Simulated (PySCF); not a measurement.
# Ionisation energy of Po⁺ by level of theory

Po⁺ [Xe] 4f14 5d10 6s2 6p3 (4S) → Po²⁺ [Xe] 4f14 5d10 6s2 6p2 (3P), as a difference of total energies. Calculation: PySCF 2.14, in x2c-TZVPPall (11s7p6d3f, 83 functions); the spin-free X2C one-electron Hamiltonian (Gaussian nucleus). Correlated levels: valence: [Xe] 4f14 5d10 frozen. The calculations carry no spin-orbit coupling.

```
           method  ionisation energy (eV)
              UHF                  17.520
    MP2 (valence)                  17.864
SCS-MP2 (valence)                  17.756
   CCSD (valence)                  17.874
CCSD(T) (valence)                  17.892
```

Task: How much does correlation contribute at CCSD(T) (valence)?

Result: 17.892 − (17.520) = 0.372 eV, measured against UHF.

Spin-orbit coupling is strong in these open shells (close to jj coupling). The scalar numbers leave it out and a first-order estimate fails, so it can dominate the gap to the real levels.

Errors of the correlated levels include the incompleteness of this basis and the frozen core.

For comparison: 19.3 ± 1.7 eV (semi-empirical (NIST evaluation); NIST Atomic Spectra Database, ionization energies).
